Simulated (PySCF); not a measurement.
From one molecule to another.

First species: C₆H₁₃NSi.
SMILES: `C(=C)(/C=N\C(C)C)[SiH3]`

Second species: C7H14N2.
Atom-mapped SMILES: `[CH3:1][CH2:2][C@@H:3]([CH3:4])[N:5]1[CH2:6][CH2:7][CH:8]=[N:9]1` (hydrogens: H10, H11, H12 on C1; H13, H14 on C2; H15 on C3; H16, H17, H18 on C4; H19, H20 on C6; H21, H22 on C7; H23 on C8)

Levels: PBE0/pcSseg-1 for HOMO energy, LUMO energy and HOMO–LUMO gap. Geometries: GFN2-xTB. Each species is one conformer at its optimised geometry, gas phase, non-relativistic unless stated; the electronic structure was computed with PySCF and density fitting.

The conformers computed, where there is a choice (atom-mapped SMILES and torsion angles):
- `[CH2:1]=[C:2]([SiH3:3])/[CH:4]=[N:5]\[CH:6]([CH3:7])[CH3:8]`: C1–C2–C4–N5 81°, C4–N5–C6–C7 -118°

The conformers of `CC[C@@H](C)N1CCC=N1` aren't listed.

Values for the first species:

| Item | Value |
| --- | --- |
| HOMO energy | -6.94 eV |
| LUMO energy | -0.61 eV |
| HOMO–LUMO gap | 6.33 eV |

Q: Estimate the same properties for the second species, and the change in each.

A: 
```
     property     first    second  second less first
  HOMO energy  -6.94 eV  -5.56 eV           +1.38 eV
  LUMO energy  -0.61 eV   0.52 eV           +1.13 eV
HOMO–LUMO gap   6.33 eV   6.08 eV           -0.25 eV
```

Time and hardware: of two timed runs behind this (PBE0/pcSseg-1 NMR shielding; inputs of 21 to 23 atoms), the shorter took 53 s of wall time and the longer 93 s, on one thread of Intel Xeon at 2.5 GHz (where recorded). Some hosts were shared, so the times are rough.
